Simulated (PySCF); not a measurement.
Ga, charge +1, triplet (a state made from the parent by changing its charge; the spin is typed, not shown lowest); B3LYP/3-21G (PySCF).

Input for PySCF:
```python
from pyscf import gto, scf, dft

mol = gto.M(
    atom='''
Ga    0.00000000    0.00000000    0.00000000
''',
    basis='3-21g',
    charge=1,
    spin=2,
    verbose=4,
)

mf = dft.UKS(mol)
mf.xc = 'b3lyp'
mf.kernel()
mf.analyze()
```

It wrote (shortened):

```
PySCF version 2.14.0

[INPUT] verbose = 4
[INPUT] num. atoms = 1
[INPUT] num. electrons = 30
[INPUT] charge = 1
[INPUT] spin (= nelec alpha-beta = 2S) = 2
[INPUT] symmetry False subgroup None
[INPUT] Mole.unit = angstrom
[INPUT] Symbol           X                Y                Z      unit          X                Y                Z       unit  Magmom
[INPUT]  1 Ga     0.000000000000   0.000000000000   0.000000000000 AA    0.000000000000   0.000000000000   0.000000000000 Bohr   0.0

nuclear repulsion = 0
number of shells = 10
number of NR pGTOs = 54
number of NR cGTOs = 22
basis = 3-21g
ecp = {}

******** <class 'pyscf.dft.uks.UKS'> ********
method = UKS
initial guess = minao
damping factor = 0
level_shift factor = 0
DIIS = <class 'pyscf.scf.diis.CDIIS'>
diis_start_cycle = 1
diis_space = 8
diis_damp = 0
SCF conv_tol = 1e-09
SCF conv_tol_grad = None
SCF max_cycles = 50
direct_scf = True
direct_scf_tol = 1e-13
number electrons alpha = 16  beta = 14
XC library pyscf.dft.libxc version 7.1.2
    S. Lehtola, C. Steigemann, M. J. T. Oliveira, and M. A. L. Marques,  SoftwareX 7, 1–5 (2018)
XC functionals = b3lyp
    P. J. Stephens, F. J. Devlin, C. F. Chabalowski, and M. J. Frisch,  J. Phys. Chem. 98, 11623 (1994)
radial grids:
    Treutler-Ahlrichs [JCP 102, 346 (1995); DOI:10.1063/1.469408] (M4) radial grids

becke partition: Becke, JCP 88, 2547 (1988); DOI:10.1063/1.454033
pruning grids: <function nwchem_prune>
grids dens level: 3
symmetrized grids: False
atomic radii adjust function: <function treutler_atomic_radii_adjust>
small_rho_cutoff = 0
Set gradient conv threshold to 3.16228e-05
tot grids = 20904
init E= -1913.68033884887

cycle= 1 E= -1914.92241903583  delta_E= -1.24  |g|= 0.0934  |ddm|= 1.01

cycle= 2 E= -1914.94322952412  delta_E= -0.0208  |g|= 0.00928  |ddm|= 0.513

cycle= 3 E= -1914.94330956681  delta_E= -8e-05  |g|= 0.000871  |ddm|= 0.0285

cycle= 4 E= -1914.94331116379  delta_E= -1.6e-06  |g|= 0.000146  |ddm|= 0.00377

cycle= 5 E= -1914.94331121964  delta_E= -5.59e-08  |g|= 1.11e-05  |ddm|= 0.000705

cycle= 6 E= -1914.94331121995  delta_E= -3.07e-10  |g|= 2.28e-07  |ddm|= 4.8e-05

Extra cycle  E= -1914.94331121995  delta_E= -1.14e-12  |g|= 4.35e-08  |ddm|= 1.02e-06
converged SCF energy = -1914.94331121995  <S^2> = 2.0000056  2S+1 = 3.0000037
**** SCF Summaries ****
Total Energy =                       -1914.943311219949692
Nuclear Repulsion Energy =               0.000000000000000
One-electron Energy =                -2664.843073185319554
Two-electron Energy =                  749.899761965369862
Two-electron Coulomb Energy =          824.818043755661733
DFT Exchange-Correlation Energy =      -74.918281790291886
**** MO energy ****
                             alpha | beta                alpha | beta
MO #1   energy= -370.391811027657  | -370.388530437197  occ= 1 | 1
MO #2   energy= -45.9521837854862  | -45.9490751213644  occ= 1 | 1
MO #3   energy= -40.6129282498023  | -40.6108245419107  occ= 1 | 1
MO #4   energy= -40.6129282497778  | -40.6108245418249  occ= 1 | 1
MO #5   energy= -40.6112446916996  | -40.6067356590798  occ= 1 | 1
MO #6   energy= -5.722253696121    | -5.71414753176439  occ= 1 | 1
MO #7   energy= -3.98876127522422  | -3.98339097878151  occ= 1 | 1
MO #8   energy= -3.98876127507516  | -3.98339097870954  occ= 1 | 1
MO #9   energy= -3.97917367403457  | -3.96987530724829  occ= 1 | 1
MO #10  energy= -1.00759519074862  | -1.00159957747253  occ= 1 | 1
MO #11  energy= -1.00759519074846  | -1.00159957747251  occ= 1 | 1
MO #12  energy= -0.99876878600917  | -0.99068143503261  occ= 1 | 1
MO #13  energy= -0.998768785991092 | -0.990681434989316 occ= 1 | 1
MO #14  energy= -0.995768366553753 | -0.987044836593654 occ= 1 | 1
MO #15  energy= -0.658991854578733 | -0.53127968739275  occ= 1 | 0
MO #16  energy= -0.402409916280254 | -0.291790640293958 occ= 1 | 0
MO #17  energy= -0.339552644381207 | -0.291790637626609 occ= 0 | 0
MO #18  energy= -0.339552432634239 | -0.257889042838618 occ= 0 | 0
MO #19  energy= -0.0886553499701788 | -0.0556564282879982 occ= 0 | 0
MO #20  energy= -0.0256251120617638 | -0.00247800218929204 occ= 0 | 0
MO #21  energy= -0.0199599327223469 | -0.00247795834830334 occ= 0 | 0
MO #22  energy= -0.0199580388462813 | 0.0140837848062911 occ= 0 | 0

To work with the spin densities directly, `use mulliken_meta_spin()` only printing them here.

 ** Mulliken spin pop alpha/beta on meta-lowdin orthogonal AOs **
 ** Mulliken Spin Density (per AO)  **
spin_pop of  0 Ga 1s        0.00001
spin_pop of  0 Ga 2s        0.00013
spin_pop of  0 Ga 3s        0.00560
spin_pop of  0 Ga 4s        0.98980
spin_pop of  0 Ga 5s        0.00423
spin_pop of  0 Ga 2px      -0.00000
spin_pop of  0 Ga 2py       0.00000
spin_pop of  0 Ga 2pz       0.00000
spin_pop of  0 Ga 3px      -0.00003
spin_pop of  0 Ga 3py       0.00001
spin_pop of  0 Ga 3pz       0.00006
spin_pop of  0 Ga 4px       0.00153
spin_pop of  0 Ga 4py       0.30632
spin_pop of  0 Ga 4pz       0.68195
spin_pop of  0 Ga 5px       0.00002
spin_pop of  0 Ga 5py       0.00314
spin_pop of  0 Ga 5pz       0.00698
spin_pop of  0 Ga 3dxy      0.00000
spin_pop of  0 Ga 3dyz      0.00014
spin_pop of  0 Ga 3dz^2     0.00006
spin_pop of  0 Ga 3dxz      0.00000
spin_pop of  0 Ga 3dx2-y2    0.00002
 ** Mulliken Spin Density (per atom)  **
spin density of  0 Ga =      2.00000
 ** Mulliken pop alpha/beta on meta-lowdin orthogonal AOs **
 ** Mulliken pop       alpha | beta **
pop of  0 Ga 1s        1.00000 | 0.99999
pop of  0 Ga 2s        0.99998 | 0.99985
pop of  0 Ga 3s        0.99944 | 0.99384
pop of  0 Ga 4s        0.99596 | 0.00616
pop of  0 Ga 5s        0.00463 | 0.00039
pop of  0 Ga 2px       1.00000 | 1.00000
pop of  0 Ga 2py       1.00000 | 1.00000
pop of  0 Ga 2pz       1.00000 | 1.00000
pop of  0 Ga 3px       0.99981 | 0.99984
pop of  0 Ga 3py       0.99986 | 0.99985
pop of  0 Ga 3pz       0.99992 | 0.99986
pop of  0 Ga 4px       0.00165 | 0.00011
pop of  0 Ga 4py       0.30643 | 0.00011
pop of  0 Ga 4pz       0.68205 | 0.00010
pop of  0 Ga 5px       0.00007 | 0.00005
pop of  0 Ga 5py       0.00319 | 0.00005
pop of  0 Ga 5pz       0.00703 | 0.00004
pop of  0 Ga 3dxy      1.00000 | 1.00000
pop of  0 Ga 3dyz      1.00000 | 0.99985
pop of  0 Ga 3dz^2     1.00000 | 0.99993
pop of  0 Ga 3dxz      1.00000 | 1.00000
pop of  0 Ga 3dx2-y2    1.00000 | 0.99998
In total            16.00000 | 14.00000
 ** Mulliken atomic charges   ( Nelec_alpha | Nelec_beta ) **
charge of  0Ga =      1.00000  (    16.00000     14.00000 )

WARN: System has nonzero charge 1; the dipole moment is origin-dependent.
Location of origin: [0. 0. 0.]

Dipole moment(X, Y, Z, Debye): -0.00000, -0.00000,  0.00000
```
